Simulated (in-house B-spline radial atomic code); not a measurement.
Radial electron density of Am II (Am+), [Rn] 5f7 7s1. Computed with a B-spline radial code for spherical atoms: Dirac-Kohn-Sham HSE06, spherical fractional occupations, Fermi nucleus of rms radius 5.9048 fm.

Caution: exact exchange at fractional occupations of open shells leaves self-interaction of up to several eV.

Columns: r (bohr), 4πr²n(r) (electrons per bohr), bar.

```
0.000266    4.353 #
0.000337    6.174 #
0.000426    8.645 ##
0.000539    12.01 ###
0.000682    16.55 ####
0.000862    22.55 #####
 0.00109    30.42 #######
 0.00138    40.57 ##########
 0.00175    53.36 #############
 0.00221    68.53 ################
 0.00279    85.96 #####################
 0.00353    104.9 #########################
 0.00447    123.5 ##############################
 0.00565      139 #################################
 0.00715    148.4 ####################################
 0.00905    149.6 ####################################
  0.0114    143.3 ##################################
  0.0145      134 ################################
  0.0183    131.4 ###############################
  0.0232    142.8 ##################################
  0.0293    165.5 ########################################
  0.0371    183.9 ############################################
  0.0469    179.8 ###########################################
  0.0593    158.5 ######################################
   0.075    151.1 ####################################
  0.0949    171.1 #########################################
    0.12    179.5 ###########################################
   0.152    144.9 ###################################
   0.192    114.2 ###########################
   0.243    126.4 ##############################
   0.307    127.5 ###############################
   0.389    84.91 ####################
   0.492    50.36 ############
   0.622    43.23 ##########
   0.787    35.67 #########
   0.995    23.39 ######
    1.26    15.32 ####
    1.59    10.08 ##
    2.01    5.382 #
    2.55    2.243 #
    3.22   0.9019 
    4.08   0.3959 
    5.16   0.1537 
    6.52   0.0389 
    8.25 0.005088 
    10.4 0.0003055 
    13.2 6.043e-06
```

On this grid the curve has 4 maxima, near 0.00905, 0.0371, 0.12, 0.307 bohr.

The 7s1/2 radial function P(r) = rR(r), positive near the nucleus, with its small component Q(r) (sign convention: Q ≈ (P' + κP/r)/2c):

```tsv
r (bohr)	P	Q
0.000211	0.008367	-0.002866
0.000337	0.01174	-0.00441
0.000539	0.01622	-0.006398
0.000862	0.02198	-0.008967
0.00138	0.029	-0.01223
0.00221	0.03666	-0.01615
0.00353	0.04295	-0.02033
0.00565	0.0437	-0.02379
0.00905	0.03175	-0.0244
0.0183	-0.02195	-0.0138
0.0293	-0.06209	0.00148
0.0469	-0.04595	0.01348
0.075	0.05117	0.008142
0.12	0.07907	-0.007819
0.192	-0.08757	-0.004943
0.307	-0.05695	0.006965
0.492	0.183	-0.0007139
0.787	-0.08997	-0.003923
1.26	-0.2579	0.002169
2.01	0.244	0.00186
3.22	0.5982	-0.0006027
5.16	0.368	-0.0008253
8.25	0.06979	-0.0001888
13.2	0.002422	-6.994e-06
```

Timing: the run behind this took 13 s (wall time) on one thread (processor not recorded).
